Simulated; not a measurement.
Consider the ligand exchange at the Si–N bond: `F[SiH2]N[SiH2]Cl` + `CC[NH][GeH3]` → `CC[N]([GeH3])[SiH2]Cl` + `N[SiH2]F`.

Gas-phase electronic energies from the program, PBE0-D4/def2-TZVP geometries. CCSD(T)/CBS is the MP2 limit (def2-TZVPP, def2-QZVPP) plus CCSD(T) − MP2 in def2-TZVPP, frozen cores. DFT in def2-TZVPP. For Ge outer-core shells are correlated without core-valence functions, which leaves a few kJ/mol of doubt a bond. Scalar relativity is left out up to krypton. Each species was taken in one conformer, which may not be the lowest.

```csv
level,ΔE (kJ/mol)
PBE-D4,-11.8
BLYP-D4,-13.4
r2SCAN0-D4,-9.6
r2SCAN,-7.4
RPA@PBE/def2-TZVPP,-11.3
MP2/def2-TZVPP,-15.5
SCS-MP2/def2-TZVPP,-11.8
CCSD/CBS(def2),-10.3
```

Task: What does CCSD(T)/CBS give? (Best estimate.)

Result: the program gave: -12.7 kJ/mol. The listed levels differ from it by 0.9, -0.7, 3.1, 5.3, 1.4, -2.8, 0.9, 2.4 kJ/mol.

Largest T1 diagnostic among the species: 0.011.

In def2-TZVPP, CCSD(T) changes the Hartree–Fock value by −14.9 kJ/mol (the triples alone add −2.4 kJ/mol) and MP2 changes it by −17.9 kJ/mol. Leaving LDA and LC-ωPBE aside and taking each functional with its dispersion term where it has one, the values, not all of them listed here, spread over 6.3 kJ/mol, from BLYP-D4 to B2PLYP. LDA lies −9.6 kJ/mol from PBE without D4. The D4 term adds −10.6 kJ/mol with B3LYP and −6.2 kJ/mol with PBE0; it sums over pairs of atoms, weighted by their polarisabilities, and B3LYP, whose exchange is more repulsive, gets the larger term.

B3LYP here is the variant with VWN-RPA as its local correlation; programs differ in this.

CCSD(T)/CBS has its own doubt, a few kJ/mol and more with outer-core shells, so smaller differences from it don't rank the levels.

Wall times of runs on species here (7 to 16 atoms): BLYP-D4/def2-TZVPP single point (4 runs), 1.6 to 4.3 s each on 2 to 4 threads, plus one NVIDIA H100 GPU for one of the runs; PBE0-D4/def2-TZVP vibrational analysis (4 runs), 43 s to 1.9 min each on 2 to 4 threads, plus one NVIDIA H100 GPU for 2 of the runs. The processor was AMD EPYC 7R13 (where recorded). Some hosts and some GPUs were shared, so the times are rough. The program was a development build.
